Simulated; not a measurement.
Consider the formal exchange of groups at the Sn–C bond: `C[CH]([SiH3])[SnH3]` + `FCCF` → `FC[CH](F)[SnH3]` + `CC[SiH3]`.

Computed with an electronic-structure code on PBE0-D4/def2-TZVP structures; ΔE is electronic, products minus reactants. CCSD(T)/CBS adds triple-zeta CCSD(T) − MP2 to the extrapolated MP2 energy (def2 sets, frozen cores). Functionals use def2-TZVPP. B3LYP here is the variant with VWN-RPA as its local correlation; programs differ in this. Elements past krypton have def2 core potentials. For Sn outer-core shells are correlated without core-valence functions, which leaves a few kJ/mol of doubt a bond. One conformer a species, not always the lowest.

Is it downhill or uphill in electronic energy at CCSD(T)/CBS, and by how much? (Estimate.)

The calculation gave: Uphill: ΔE = +21.9 kJ/mol.

What do these levels give: B2PLYP, PBE0, B3LYP, CCSD/def2-TZVPP, MP2/def2-QZVPP, CCSD/CBS(def2)? (An estimate is asked.)

The calculation gave: B2PLYP 15.3, PBE0 14.1, B3LYP 9.2, CCSD/def2-TZVPP 20.9, MP2/def2-QZVPP 26.6, CCSD/CBS(def2) 21.5 kJ/mol.

Largest T1 diagnostic among the species: 0.013.

The D4 term adds +5.8 kJ/mol with B3LYP and +3.3 kJ/mol with PBE0; it sums over pairs of atoms, weighted by their polarisabilities, and B3LYP, whose exchange is more repulsive, gets the larger term. From PBE to PBE0 (25 % exact exchange), in def2-TZVPP and without D4, ΔE moves by +4.9 kJ/mol.

Wall-clock times of runs on species here (8 to 14 atoms): PBE0-D4/def2-TZVPP single point (4 runs), 1.4 to 3.1 s each on 2 to 4 threads, plus one NVIDIA H100 GPU for one of the runs; PBE0-D4/def2-TZVP vibrational analysis (2 runs), 32 s to 1.7 min each on 2 to 4 threads. They ran on various AMD EPYC and Arm Neoverse processors (where recorded). Some hosts and some GPUs were shared with other jobs. The program was a development build.
